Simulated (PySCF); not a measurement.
Finite-field polarisability of Sb⁻ (antimony, charge -1)

[Kr] 4d10 5s2 5p4, high-spin 3P determinant. Computed with PySCF 2.14 in aug-cc-pVDZ-PP with ECP28MDF, with scalar relativity through the core potential. Frozen: 4s2 4p6 4d10. Energy changes in a uniform field (μhartree):

```tsv
axis	F (au)	HF	MP2	CCSD	CCSD(T)
x	0.0016	-95.060	-97.025	-98.339	-99.072
x	0.0032	-380.463	-388.330	-393.598	-396.531
y	0.0013	-105.566	-111.132	-116.099	-117.867
y	0.0026	-422.732	-444.514	-464.570	-471.532
```

By symmetry the remaining axis equals x.

(1) Derive α along x at CCSD(T) from the two fields.

(2) And the mean polarisability at each level?

The polarisability of an anion needs two sets of diffuse s and p functions; this basis lacks them, so these values show the method and not the converged property.

A double-zeta set is small for polarisabilities.

Answers

(1) With ΔE = −αF²/2 − γF⁴/24, α = −(16 ΔE(F) − ΔE(2F))/(6F²) = 77.38 bohr³.

(2) The components xx, yy, zz at CCSD(T) are 77.38, 139.5, 77.38, the third axis being equal by symmetry to one of the two computed. Means: HF 91.13, MP2 94.36, CCSD 97.00, CCSD(T) 98.08 bohr³.
